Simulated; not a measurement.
Born–Oppenheimer molecular dynamics of C$_{3}$H$_{12}$OSi$_{2}$ (18 atoms, charge 0, multiplicity 1). It starts from a relaxed structure.

Level of theory: RKS PBE/STO-3G.

| Property | Result |
| --- | --- |
| ensemble | NVT, Nosé–Hoover chain |
| time step | 1 fs |
| steps asked | 467 |
| set temperature | 1000 K |
| thermostat | time constant 100 fs, chain length 3 (defaults) |
| seed | 964822 |

First frame:

```xyz
18
Properties=species:S:1:pos:R:3
C 0.718 -2.448 -0.897
O 0.026 -1.166 -0.682
C 0.775 -0.456 0.383
C 0.067 0.919 0.628
Si 0.145 2.012 -0.918
Si -1.702 0.674 1.261
H 0.739 -3.088 0.022
H 0.152 -2.985 -1.690
H 1.776 -2.316 -1.241
H 1.846 -0.300 0.080
H 0.794 -1.065 1.328
H 0.641 1.428 1.427
H 1.510 2.073 -1.420
H -0.723 1.508 -1.970
H -0.283 3.362 -0.578
H -2.235 1.952 1.712
H -1.709 -0.251 2.385
H -2.573 0.157 0.218
```

Q: What does the run give?

A: All steps were run.

```yaml
steps_done: 467
time_covered: 467 fs
mean_temperature_over_the_second_half: 1004 K
spread_of_the_potential_energy_over_the_second_half: 24.8 meV per atom
mean_potential_energy_of_the_second_half_above_the_start: 125.8 meV per atom
```

The conserved energy wandered by up to 6.8 meV per atom (net 5.3 meV per atom), which is poor conservation. A run of 0.47 ps of so small a system gives no equilibrium averages. Limits of this set-up: minimal basis.

Q: What happens to the structure?

A: The same pairs are bonded in the first frame and the last. Pairs count as bonded within 1.25 times the sum of covalent radii (0.12 Å more for H–H). Another seed would give other details.

Q: How do temperature and energy run in time?

A: 
```json
{"time (fs)": "0", "T (K)": "1000", "potential energy less start (eV)": "0.000", "conserved less start (meV/atom)": "0.00"}
{"time (fs)": "23", "T (K)": "392", "potential energy less start (eV)": "1.324", "conserved less start (meV/atom)": "2.39"}
{"time (fs)": "46", "T (K)": "494", "potential energy less start (eV)": "1.195", "conserved less start (meV/atom)": "2.33"}
{"time (fs)": "69", "T (K)": "505", "potential energy less start (eV)": "1.289", "conserved less start (meV/atom)": "1.45"}
{"time (fs)": "92", "T (K)": "735", "potential energy less start (eV)": "1.027", "conserved less start (meV/atom)": "2.58"}
{"time (fs)": "115", "T (K)": "462", "potential energy less start (eV)": "1.757", "conserved less start (meV/atom)": "2.23"}
{"time (fs)": "138", "T (K)": "605", "potential energy less start (eV)": "1.615", "conserved less start (meV/atom)": "2.97"}
{"time (fs)": "161", "T (K)": "608", "potential energy less start (eV)": "1.723", "conserved less start (meV/atom)": "2.21"}
{"time (fs)": "184", "T (K)": "889", "potential energy less start (eV)": "1.298", "conserved less start (meV/atom)": "2.94"}
{"time (fs)": "207", "T (K)": "764", "potential energy less start (eV)": "1.688", "conserved less start (meV/atom)": "2.34"}
{"time (fs)": "230", "T (K)": "774", "potential energy less start (eV)": "1.862", "conserved less start (meV/atom)": "4.11"}
{"time (fs)": "253", "T (K)": "847", "potential energy less start (eV)": "1.856", "conserved less start (meV/atom)": "2.01"}
{"time (fs)": "276", "T (K)": "978", "potential energy less start (eV)": "1.792", "conserved less start (meV/atom)": "3.74"}
{"time (fs)": "299", "T (K)": "600", "potential energy less start (eV)": "2.764", "conserved less start (meV/atom)": "4.17"}
{"time (fs)": "322", "T (K)": "936", "potential energy less start (eV)": "2.248", "conserved less start (meV/atom)": "3.54"}
{"time (fs)": "345", "T (K)": "851", "potential energy less start (eV)": "2.628", "conserved less start (meV/atom)": "4.55"}
{"time (fs)": "368", "T (K)": "1225", "potential energy less start (eV)": "1.990", "conserved less start (meV/atom)": "3.32"}
{"time (fs)": "391", "T (K)": "949", "potential energy less start (eV)": "2.713", "conserved less start (meV/atom)": "4.01"}
{"time (fs)": "414", "T (K)": "1155", "potential energy less start (eV)": "2.418", "conserved less start (meV/atom)": "4.58"}
{"time (fs)": "437", "T (K)": "1177", "potential energy less start (eV)": "2.482", "conserved less start (meV/atom)": "5.29"}
{"time (fs)": "460", "T (K)": "1397", "potential energy less start (eV)": "2.036", "conserved less start (meV/atom)": "2.58"}
```

Time of the run: 28 min on 1 thread of Arm Neoverse V1 (shared host), peak memory 0.091 GiB.
